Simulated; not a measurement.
B3+, configuration 2p2 (not the ground configuration).

All-electron calculation, Dirac Kohn-Sham, HCTH/407, spin-unpolarised, spherical densities, point nucleus; open shells fill j = l - 1/2 first. Program: a radial shooting solver on a logarithmic mesh with Libxc functionals.

Energy parts (hartree):
part                     energy
total                  -5.44051
kinetic                 5.39633
electron-nucleus      -11.61348
Hartree                 1.67338
exchange-correlation   -0.89674

Orbitals (lengths in bohr, moments of r in powers of bohr; r(90%) holds 90 % of the orbital's charge):
orbital  occ.  eigenvalue (hartree)  r(90%)  small-component weight
2p1/2       2              -2.00708    1.76                7.18e-05

The highest occupied level is 2p1/2 at -54.616 eV. Summed over all electrons, <r^2> = 2.877 bohr^2, which gives a Langevin (diamagnetic) susceptibility term of -2.28 x 10^-6 cm^3/mol.

Empty levels of this run are not shown, since the potential may be unsettled where no density lies.

Cost: the calculation behind this took 0.09 s of wall time on one thread (processor not recorded).
